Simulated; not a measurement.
Input:

Input:
```yaml
crystal:
  periodic: [false, false, false]
  atoms:
    - {symbol: C, position_ang: [1.60391120, 0.16073343, 0.18610066]}
    - {symbol: C, position_ang: [0.41228043, -0.75592777, -0.11930399]}
    - {symbol: C, position_ang: [-0.88188314, -0.28173727, 0.50118615]}
    - {symbol: F, position_ang: [-1.31338605, 0.85857434, -0.39198877]}
    - {symbol: H, position_ang: [1.40617566, 1.16159398, -0.20643080]}
    - {symbol: H, position_ang: [1.73055133, 0.25306476, 1.26917995]}
    - {symbol: H, position_ang: [2.54163953, -0.20225055, -0.25993284]}
    - {symbol: H, position_ang: [0.36727516, -0.87762778, -1.22897383]}
    - {symbol: H, position_ang: [0.61502520, -1.75524129, 0.29544465]}
    - {symbol: H, position_ang: [-1.64604341, -1.04511844, 0.25071497]}
basis:
  gaussian:
    orbitals: aug-cc-pVTZ
total_charge: -1
magnetization: {spin_polarized: false}
correlation: {method: ccsd_t, electrons: outside_noble_gas}
```

**Question.** What final total energy does it print?

**Answer.** -217.39894 Eh (CCSD(T)/aug-cc-pVTZ). The basis has 322 functions.

It need not be the lowest isomer of its formula. Whether it binds its extra electron was not tested at this geometry.
